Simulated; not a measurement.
Abridged output of a molecular run:

```
Functional definition: HF
1463 factors; integrals over basis functions are off by at most 1.1e-3 eV
mean field evaluation 1: about -20865.9019 eV, gradient 2.6e1 eV
mean field evaluation 2: about -20866.1481 eV, gradient 2.7e1 eV
mean field evaluation 4: about -20868.4793 eV, gradient 3.7e0 eV
mean field evaluation 8: about -20868.5242 eV, gradient 1.6e-1 eV
mean field -20868.52432821 eV, -766.9041238679 hartree, gradient 1.5e-6 eV, S^2 0.000000; 0 other end points of the search recorded, 0 dependent functions left out
12 core orbitals not correlated: weight in the atoms' cores, before any rotation towards them, 1.000 or more for the frozen orbitals, at most 0.000 for the correlated occupied ones
reference -20868.52432821 eV, -766.9041238679 hartree; 13, 13 occupied and 233, 233 virtual orbitals, 1463 factors
second order -18.01279402 eV of doubles, -0.00000000 eV of singles
cycle   1  -19.05295009 eV  change    -1.0e0 eV  update   9.2e-2
cycle   2  -19.59220244 eV  change   -5.4e-1 eV  update   2.8e-2
cycle   3  -19.66012840 eV  change   -6.8e-2 eV  update   1.0e-2
cycle   4  -19.65630415 eV  change    3.8e-3 eV  update   2.6e-3
cycle   5  -19.65594105 eV  change    3.6e-4 eV  update   8.9e-4
cycle   6  -19.65579214 eV  change    1.5e-4 eV  update   2.6e-4
cycle   7  -19.65573872 eV  change    5.3e-5 eV  update   8.0e-5
cycle   8  -19.65575110 eV  change   -1.2e-5 eV  update   2.7e-5
perturbative correction -0.79544307 eV, -0.0292319938 hartree
Total energy: -20888.97552239 eV, -767.6556913916 hartree
```

Its atoms:

Cartesian coordinates in Å:
```
C -0.692 -2.001 0.952
S -0.359 -0.249 1.172
C 0.176 0.191 -0.484
Si 0.595 2.023 -0.583
H -1.030 -2.386 1.915
H 0.211 -2.538 0.655
H -1.478 -2.161 0.212
H -0.616 -0.026 -1.209
H 1.062 -0.388 -0.765
H 1.040 2.333 -1.969
H 1.690 2.355 0.364
H -0.599 2.845 -0.260
```

**Question.** Which basis set was used?
A. def2-SVP
B. def2-TZVPP
C. cc-pV(Q+d)Z
D. def2-SVPD

**Answer.** B. It gives 258 functions.

**Question.** Write the keys of the input that set method, charge and spin (a neutral closed shell needs none for the last two).

**Answer.** 
```yaml
correlation: {method: ccsd_t}
```

Wall-clock times of runs on this molecule (12 atoms): CCSD(T)/def2-SVP single point, 3.4 s; CCSD(T)/def2-TZVPP single point, 1.9 min. They ran on 4 threads of Arm Neoverse V2. The hosts were shared, and the program was a development build.
